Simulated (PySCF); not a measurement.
PySCF input:

```python
from pyscf import gto, scf, dft

mol = gto.M(
    atom='''
    C    -1.35905626    0.01835902    0.03901895
    C    -0.71624194   -1.31982445   -0.17718476
    C     0.60377648   -1.38249636   -0.10242708
    C     1.34163003   -0.10986432    0.19196913
    S     0.05325124    1.20711868    0.07169583
    H    -2.04284101    0.33802487   -0.74704930
    H    -1.86833395    0.10910994    1.00046800
    H    -1.35345050   -2.17845589   -0.34269438
    H     1.17161817   -2.29834124   -0.19969010
    H     1.74563607   -0.06247434    1.20514092
    H     2.13672810    0.13958705   -0.51034435
    H     0.13797339    1.40160746   -1.26122153
    ''',
    basis='def2-tzvpd',
    charge=1,
    spin=0,
    verbose=4,
)

mf = dft.RKS(mol, xc='m062x').density_fit(auxbasis='def2-universal-jkfit')
mf.grids.level = 4
mf.conv_tol = 1e-9
mf.max_cycle = 100
mf.max_memory = 1500
mf.kernel()
if not mf.converged:
    mf = mf.newton()
    mf.kernel(mf.make_rdm1())
mf.analyze()
```

Task: Which total energy does the run end on?

Result: -554.50764 Eh (M06-2X/def2-TZVPD).

It need not be the lowest isomer of its formula.
